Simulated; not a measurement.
Ga2(mu-Cl)2(Me)4 (C₄H₁₂Cl₂Ga₂), SMILES [CH3][Ga]([CH3])[Cl].[CH3][Ga]([CH3])[Cl] (of the two monomers; the molecule is their bridged dimer), neutral, multiplicity 1.

Geometry: PBE0-D3(BJ)/def2-SVP. The isomer is the one that the SMILES or the coordinates give; other isomers of the formula were not compared.

Two levels are set side by side: PBE/def2-SVPD and PBE0/def2-SVPD. Energy differences of separate SCF runs at the same geometry; the states with an electron removed or added have multiplicity 2 and 2. Differences are taken from unrounded values.

| quantity | PBE0 | PBE | PBE minus PBE0 |
|---|---|---|---|
| vertical ionisation energy (eV) | 9.27 | 8.72 | -0.55 |
